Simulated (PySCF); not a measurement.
# Level dependence for SMILES c1c(N)c(I)ccc1, C6H6IN

Geometry:
| atom | x (Å) | y (Å) | z (Å) |
| --- | --- | --- | --- |
| N1 | 2.128 | -0.486 | -0.658 |
| C2 | 0.846 | -0.222 | -0.258 |
| C3 | 0.035 | -1.246 | 0.273 |
| C4 | -1.251 | -0.994 | 0.726 |
| C5 | -1.787 | 0.293 | 0.667 |
| C6 | -1.010 | 1.323 | 0.144 |
| C7 | 0.282 | 1.069 | -0.310 |
| I8 | 1.408 | 2.668 | -1.101 |
| H9 | 2.579 | 0.192 | -1.261 |
| H10 | 2.369 | -1.451 | -0.834 |
| H11 | 0.446 | -2.258 | 0.327 |
| H12 | -1.845 | -1.817 | 1.131 |
| H13 | -2.799 | 0.497 | 1.022 |
| H14 | -1.411 | 2.337 | 0.083 |

Two-component X2C with spin–orbit coupling, PySCF, PBE0-D3(BJ)/def2-SVP geometry. At PBE/pcSseg-1 (x2c-TZVPall-2c with free s on I), spin–orbit X2C: σ(I, atom 8), ppm = 4851; σ(C7), ppm = 95.4; Vzz(I, atom 8), au = 11.390.

Task: How do these values move with PBE0/pcJ-1 (dyall-v2z on I), spin–orbit X2C; B3LYP/pcJ-1 (dyall-v2z on I), spin–orbit X2C; BHandHLYP/pcJ-1 (dyall-v2z on I), spin–orbit X2C; KT2/pcJ-1 (dyall-v2z on I), spin–orbit X2C; PBE/pcJ-1 (dyall-v2z on I), spin–orbit X2C?

Result: 
```csv
level,"σ(I, atom 8), ppm","σ(C7), ppm","Vzz(I, atom 8), au",basis functions
"PBE0/pcJ-1 (dyall-v2z on I), spin–orbit X2C",5035,99.1,11.744,370
"B3LYP/pcJ-1 (dyall-v2z on I), spin–orbit X2C",4933,93.4,11.856,370
"BHandHLYP/pcJ-1 (dyall-v2z on I), spin–orbit X2C",5115,102.4,12.162,370
"KT2/pcJ-1 (dyall-v2z on I), spin–orbit X2C",4976,107.3,11.069,370
"PBE/pcJ-1 (dyall-v2z on I), spin–orbit X2C",4878,92.6,11.418,370
```

σ(I, atom 8), ppm: from 4851 (PBE/pcSseg-1 (x2c-TZVPall-2c with free s on I), spin–orbit X2C) to 5115 (BHandHLYP/pcJ-1 (dyall-v2z on I), spin–orbit X2C). σ(C7), ppm: from 92.6 (PBE/pcJ-1 (dyall-v2z on I), spin–orbit X2C) to 107.3 (KT2/pcJ-1 (dyall-v2z on I), spin–orbit X2C). Vzz(I, atom 8), au: from 11.069 (KT2/pcJ-1 (dyall-v2z on I), spin–orbit X2C) to 12.162 (BHandHLYP/pcJ-1 (dyall-v2z on I), spin–orbit X2C).

Timing: 6 timed runs behind this (inputs of 14 atoms) needed 2.1 to 11 min of wall time each (median 7.2 min), on one thread of Arm Neoverse V1 or Intel Xeon Platinum 8488C. For example: KT2/pcJ-1 I:dyall-v2z NMR shielding, 2.8 min; PBE/pcJ-1 I:dyall-v2z NMR shielding, 3.9 min; B3LYP/pcJ-1 I:dyall-v2z NMR shielding, 11 min; PBE0/pcJ-1 I:dyall-v2z NMR shielding, 11 min; BHandHLYP/pcJ-1 I:dyall-v2z NMR shielding, 11 min. This isn't a like-for-like benchmark. The hosts were shared with other jobs, which can slow a run.
